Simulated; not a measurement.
Start from `C[CH](C)[GaH2]` and change one atom or group to get `CC(C)[SiH2]Cl`.

PBE0-D4/def2-TZVP geometries, multiplicity 1. Each molecule was computed in one conformer, which needn't be the lowest.

Scalar relativity is left out up to krypton.

```tsv
property	`C[CH](C)[GaH2]`
HOMO–LUMO gap (B3LYP/def2-TZVPP) / eV	5.26
LUMO energy (PBE/def2-TZVPP) / eV	-2.27
HOMO energy (ωB97M-V/def2-TZVPP) / eV	-9.35
ideal-gas entropy at 298 K and 1 bar (rigid rotor, harmonic PBE0-D4/def2-TZVP) / J/(mol·K)	349
zero-point energy (PBE0-D4/def2-TZVP) / kJ/mol	276.9
size of the dipole moment (B3LYP/def2-TZVPP) / D	0.78
```

(1) What does the change do to each property? (An estimate is asked.)

Results:

(1) Computed: 
```tsv
property	`CC(C)[SiH2]Cl`	shift
HOMO–LUMO gap (B3LYP/def2-TZVPP) / eV	8.16	2.90
LUMO energy (PBE/def2-TZVPP) / eV	-0.50	1.77
HOMO energy (ωB97M-V/def2-TZVPP) / eV	-10.40	-1.05
ideal-gas entropy at 298 K and 1 bar (rigid rotor, harmonic PBE0-D4/def2-TZVP) / J/(mol·K)	357	8
zero-point energy (PBE0-D4/def2-TZVP) / kJ/mol	295.3	18.4
size of the dipole moment (B3LYP/def2-TZVPP) / D	1.90	1.12
```

With PBE0 the HOMO falls by 1.01 eV and the LUMO rises by 1.83 eV, so the gap widens by about 2.84 eV. PBE moves the HOMO by -0.91 eV and ωB97M-V by -1.05 eV. The zero-point energy changes by 18.4 kJ/mol with +3 modes. Dipoles are sizes alone; their direction can turn. Modes under 60 cm⁻¹, often nearly free rotors, make the harmonic entropy too high.

B3LYP here is the variant with VWN-RPA as its local correlation; programs differ in this.

Positive LUMOs are unbound, so they and the gaps depend on the basis.

Wall times of runs on species here (13 to 14 atoms): PBE0-D4/def2-TZVPP single point (2 runs), 3 to 3.7 s each; B97M-V/def2-TZVPP single point (2 runs), 8.5 to 9 s each; wB97M-V/def2-TZVPP single point (2 runs), 12 s each; PBE0-D4/def2-TZVP relaxation (2 runs), 21 s to 1.8 min each; PBE0-D4/def2-TZVP vibrational analysis (2 runs), 2.5 to 3.6 min each. They ran on 4 threads of AMD EPYC 7B13 or Arm Neoverse V2. The hosts were shared with other jobs. The program was a development build.
